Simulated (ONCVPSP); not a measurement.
# How hard is this berkelium (Bk) ONCV potential?

ONCVPSP 4.0.1 input, shortened (lines: element, Z, core and valence counts, functional; n l f; lmax; l rc ep ncon nbas qcut; lloc lpopt rc5 dvloc0; l nproj debl; icmod fcfact rcfact), LDA (Perdew-Wang 92), fully relativistic:

```
  Bk 97.00   13    5  -001012      upf
    1    0    2.00
    2    0    2.00
    2    1    6.00
    3    0    2.00
    3    1    6.00
    3    2   10.00
    4    0    2.00
    4    1    6.00
    4    2   10.00
    4    3   14.00
    5    0    2.00
    5    1    6.00
    5    2   10.00
    5    3    8.00
    6    0    2.00
    6    1    6.00
    6    2    1.00
    7    0    2.00
    3
    0    2.25    0.00    5    9    5.80
    1    2.35    0.00    3    7    5.40
    2    3.30    0.00    4    9    5.70
    3    1.70    0.00    4    8    9.00
    4    4    1.65    0.00
    0    2    1.10
    1    2    0.60
    2    2    4.00
    3    2    3.30
    4    0.50    0.00
```

Open shells are filled in proportion to 2j + 1.

In the p channel the program set the typed energies aside and used -0.872, 0.250 Ha (j = l + 1/2; the other j can differ).

Problem. For each optimised wave give the share of its norm inside rc, the residual kinetic energy above qcut (Ha) and the cutoffs (Ha) for errors of 10, 1, 0.1 and 0.01 mHa per electron.

Solution.

| wave | norm inside rc | residual KE | 10 mHa | 1 mHa | 0.1 mHa | 0.01 mHa |
| --- | --- | --- | --- | --- | --- | --- |
| 6s | 0.972 | 1.5e-05 | 10.0 | 12.9 | 15.0 | 20.2 |
| 7s | 0.090 | 9.5e-06 | 8.0 | 11.8 | 14.5 | 17.2 |
| 6p j=3/2 | 0.861 | 1.9e-06 | 4.0 | 8.2 | 11.1 | 13.3 |
| p projector 2 j=3/2 | 0.121 | 3.8e-06 | 3.8 | 8.4 | 11.6 | 13.8 |
| 6p j=1/2 | 0.948 | 3.7e-07 | 6.2 | 7.9 | 9.2 | 10.6 |
| p projector 2 j=1/2 | 0.136 | 2.9e-06 | 5.2 | 6.9 | 8.6 | 12.9 |
| 6d j=5/2 | 0.593 | 3.9e-10 | 4.1 | 6.1 | 7.9 | 9.6 |
| d projector 2 j=5/2 | 0.189 | 3.2e-06 | 7.1 | 10.3 | 11.9 | 14.9 |
| 6d j=3/2 | 0.668 | 4.3e-10 | 4.7 | 6.8 | 8.7 | 10.4 |
| d projector 2 j=3/2 | 0.197 | 2.8e-06 | 7.5 | 10.7 | 12.4 | 14.6 |
| 5f j=7/2 | 0.840 | 1.3e-04 | 31.9 | 36.5 | 43.8 | 93.5 |
| f projector 2 j=7/2 | 0.150 | 7.7e-04 | 33.8 | 39.8 | 84.4 | 119.0 |
| 5f j=5/2 | 0.859 | 1.4e-04 | 32.1 | 36.7 | 45.4 | 94.4 |
| f projector 2 j=5/2 | 0.155 | 8.7e-04 | 34.0 | 40.1 | 98.3 | 119.9 |

The occupied waves need 37 Ha and 45 Ha for 1 and 0.1 mHa.

Cost: the ONCVPSP run behind this took 11 s (wall time) on one thread (processor not recorded).
